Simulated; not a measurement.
Reactions of C2H10BNSi (`CB[SiH](C)N`).

Calculated with an electronic-structure code (gas phase, PBE0-D4/def2-TZVP geometries, no zero-point term in ΔE). CCSD(T)/CBS adds triple-zeta CCSD(T) − MP2 to the extrapolated MP2 energy (def2 sets, frozen cores). This one scheme is used for every species, atoms too. For atomizations the MP2-based limit and the directly extrapolated one differ by several kJ/mol either way, and by 10 to 25 for some Ge, Se and Sn compounds, so smaller differences from it don't rank the levels. DFT in def2-TZVPP. B3LYP here is the variant with VWN-RPA as its local correlation; programs differ in this. Open shells (•) are unrestricted, without spin–orbit coupling. Spin–orbit coupling would lower the free atoms: a little for B, C, Si. Each species was taken in one conformer, which may not be the lowest. Close contacts that the SMILES don't draw, and that count in the energies: S···B 2.12 Å in `CB[SiH](C)S`.

```json
{"reaction": "`CB[SiH](C)N` → B• + 2 C• + 10 H• + N• + Si•", "B3LYP-D4 (eV)": "56.32", "B2PLYP (eV)": "55.58", "HF/CBS(def2) (eV)": "42.31", "r2SCAN-D4 (eV)": "56.19"}
{"reaction": "`CB[SiH](C)N` + H–F → `C[SiH](N)BF` + CH₄", "B3LYP-D4 (eV)": "-1.48", "B2PLYP (eV)": "-1.51", "HF/CBS(def2) (eV)": "-1.61", "r2SCAN-D4 (eV)": "-1.45"}
{"reaction": "`CB[SiH](C)N` + H₂S → `CB[SiH](C)S` + NH₃", "B3LYP-D4 (eV)": "-0.15", "B2PLYP (eV)": "-0.13", "HF/CBS(def2) (eV)": "0.47", "r2SCAN-D4 (eV)": "-0.33"}
{"reaction": "`CB[SiH](C)N` → `BC` + `C[Si]N`", "B3LYP-D4 (eV)": "1.30", "B2PLYP (eV)": "1.25", "HF/CBS(def2) (eV)": "1.21", "r2SCAN-D4 (eV)": "1.51"}
{"reaction": "`CB[SiH](C)N` + H₂ → `CB[SiH2]C` + NH₃", "B3LYP-D4 (eV)": "0.25", "B2PLYP (eV)": "0.21", "HF/CBS(def2) (eV)": "0.12", "r2SCAN-D4 (eV)": "0.26"}
{"reaction": "`CB[SiH](C)N` → `BN(C)[SiH2]C`", "B3LYP-D4 (eV)": "-0.93", "B2PLYP (eV)": "-0.94", "HF/CBS(def2) (eV)": "-0.93", "r2SCAN-D4 (eV)": "-0.83"}
{"reaction": "`CB[SiH](C)N` + `[SiH3]N[SiH3]` → `CBN([SiH3])[SiH3]` + `C[SiH2]N`", "B3LYP-D4 (eV)": "-1.50", "B2PLYP (eV)": "-1.51", "HF/CBS(def2) (eV)": "-1.47", "r2SCAN-D4 (eV)": "-1.48"}
{"reaction": "`CB[SiH](C)N` + HCl → `CB[SiH](C)Cl` + NH₃", "B3LYP-D4 (eV)": "-0.66", "B2PLYP (eV)": "-0.65", "HF/CBS(def2) (eV)": "-0.65", "r2SCAN-D4 (eV)": "-0.69"}
{"reaction": "`CB[SiH](C)N` + H₂ → `CB[SiH2]N` + CH₄", "B3LYP-D4 (eV)": "-0.29", "B2PLYP (eV)": "-0.34", "HF/CBS(def2) (eV)": "-0.51", "r2SCAN-D4 (eV)": "-0.25"}
{"reaction": "`CB[SiH](C)N` → `CBN` + `C[SiH]`", "B3LYP-D4 (eV)": "1.10", "B2PLYP (eV)": "1.06", "HF/CBS(def2) (eV)": "1.02", "r2SCAN-D4 (eV)": "1.34"}
```

Question: Give the CCSD(T)/CBS values in the same order. (An estimate is asked.)

Answer: Computed: 56.02, -1.37, -0.20, 1.38, 0.25, -0.90, -1.51, -0.66, -0.25, 1.19 eV.

Largest T1 diagnostic: 0.014, for B•.

Wall-clock times of runs on species here (2 to 15 atoms): PBE0-D4/def2-TZVPP single point (20 runs), 0.05 to 9.5 s each on 2 to 4 threads, plus one NVIDIA H100 GPU for one of the runs; r2SCAN-D4/def2-TZVPP single point (20 runs), 0.2 to 9 s each on 2 to 4 threads, plus one NVIDIA H100 GPU for one of the runs; CCSD(T)/def2-TZVPP single point (20 runs), 0.1 s to 18 min each on 2 to 4 threads, plus one NVIDIA H100 GPU for 2 of the runs; PBE0-D4/def2-TZVP vibrational analysis (18 runs), 0.15 s to 4.3 min each on 2 to 4 threads, plus one NVIDIA H100 GPU for one of the runs. They ran on various AMD EPYC and Arm Neoverse processors (where recorded). Some hosts and some GPUs were shared with other jobs. The program was a development build.
